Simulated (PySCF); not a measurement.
## Polarisability and C₆ of At⁺ (astatine, charge +1)

[Xe] 4f14 5d10 6s2 6p4, high-spin 3P determinant. Calculation: PySCF 2.14, in ANO-RCC-VTZP; scalar relativity by spin-free X2C-1e. Coupled (time-dependent) response in atomic units; α is the mean over directions. The basis has no added diffuse functions, which lowers α and C₆.

```json
{"method": "PBE0", "mean α (bohr³)": "20.21", "α xx, yy, zz": "19.51, 21.60, 19.51", "C₆ (like pair)": "209.0", "S(−4)": "53.57"}
```

S(−4) is the Cauchy moment in α(ω) = α(0) + S(−4) ω² + …

Spin-orbit coupling is absent.

α(iu) at PBE0:

```csv
u (hartree),α(iu) (bohr³)
0,20.21
0.0500,20.07
0.100,19.69
0.200,18.30
0.300,16.43
0.500,12.57
0.750,8.899
1.00,6.541
1.50,4.012
2.00,2.770
3.00,1.594
5.00,0.7412
```

A single London oscillator, α(iu) = α/(1 + u²/ω²), gives C₆ = (3/4) ω α². Matching the computed C₆ needs ω = 4 × 209.0 / (3 × 20.21²) = 0.682 hartree.

For an ion, C₆ is the dispersion term alone; charge-induced terms of lower order in 1/R come first.

The components differ because the open shell of this determinant is not spherical; for a pure term their mean is the scalar polarisability.

Spin-orbit coupling is strong in this species (close to jj coupling), so the high-spin LS determinant is a model state, not a physical level.
